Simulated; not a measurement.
Trial structure: [RuO]+, multiplicity 8.

```xyz
2

Ru     0.0331     0.0021    -0.9816
O     -0.0331    -0.0021     0.9816
```
Charge +1, spin multiplicity 8.

Task: What does the optimisation end at, by B3LYP (VWN5)/def2-TZVP with def2 ECPs, unrestricted as run?

Result: After 5 energy evaluations the energy has fallen by 3.26 kcal/mol and the intended bonds are there. The end point (C∞v): minimum.

Final geometry:
```xyz
2

Ru     0.0360     0.0023    -1.0661
O     -0.0360    -0.0023     1.0661
```

At this level the state lies 93.9 kcal/mol above the end found at multiplicity 4. At the end point <S²> = 15.76. Spin–orbit coupling is left out, which matters for heavy atoms. Bonds are judged by distance (1.2 times the sum of covalent radii, 1.32 for bridging hydrogen, 1.5 where pieces are held stiffly; atoms across a flat four-ring of two O, N, S or halogen bridges, and doubly bridged s-block atoms, are not joined).
